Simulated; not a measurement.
## The HOMO–LUMO gap down a group: C to Sn

Gas-phase molecules, one atom swapped for its congeners: Si(CH3)F3 (methyltrifluorosilane); Si(SiH3)F3; Si(SnH3)F3. The Ge member is missing. All are singlets with charge 0.

Shapes, held fixed at every level: PBE0-D4/def2-TZVP. Programs: an electronic-structure code. Values in eV.

(1) How should the HOMO–LUMO gap change along the series?

Results:

(1) At wB97X-V/def2-TZVPP the HOMO–LUMO gap falls at every step, from 15.69 to 12.80 eV. Every level shows the same order. For atoms past krypton def2 sets carry core potentials with scalar relativity. Orbital gaps aren't excitation energies, and the LUMO depends on the basis.

```tsv
level	Si(CH3)F3	Si(SiH3)F3	Si(SnH3)F3
SPW92/def2-TZVPP	8.92	6.82	6.52
B3LYP-D4/def2-TZVPP	10.71	8.70	8.18
PBE0-D4/def2-TZVPP	11.32	9.08	8.58
r2SCAN0-D4/def2-TZVPP	12.10	9.45	8.92
wB97M-V/def2-TZVPP	15.09	13.00	12.31
wB97X-V/def2-TZVPP	15.69	13.53	12.80
```

Time and hardware: 18 timed runs behind this (inputs of 8 atoms) needed 0.85 to 13 s of wall time each (median 4.6 s), on 2 to 4 threads of Arm Neoverse V2 (where recorded). Some hosts were shared, and the program was a development build.
